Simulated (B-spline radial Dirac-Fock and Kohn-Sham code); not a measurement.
## Magnetic form factor of the 3d shell of Fr⁶¹⁺

System: francium as Fr⁶¹⁺, [Ar] 3d8.

Level of theory: configuration-average Dirac-Fock orbitals; a radial atomic solver. ⟨j_K⟩ is the integral of the 3d radial density with the spherical Bessel function j_K(4πsr), s = sin θ/λ.

```csv
s (Å⁻¹),⟨j0⟩,⟨j2⟩,⟨j4⟩
0,1.0000,0.0000,0.0000
0.08,0.9989,0.0004,0.0000
0.1,0.9983,0.0007,0.0000
0.12,0.9975,0.0010,0.0000
0.15,0.9962,0.0015,0.0000
0.18,0.9945,0.0022,0.0000
0.23,0.9910,0.0036,0.0000
0.28,0.9867,0.0053,0.0000
0.34,0.9804,0.0078,0.0000
0.42,0.9703,0.0118,0.0001
0.52,0.9548,0.0179,0.0001
0.64,0.9323,0.0267,0.0003
0.79,0.8987,0.0396,0.0007
0.98,0.8485,0.0585,0.0016
1.21,0.7784,0.0839,0.0034
1.49,0.6839,0.1163,0.0072
```

Radial moments of the shell: ⟨r²⟩ = 0.02323, ⟨r⁴⟩ = 0.0009103, ⟨r⁶⟩ = 5.402e-05 in powers of bohr.

Values without a named source are computed, but for edge energies of neutral atoms, which are taken from tables.
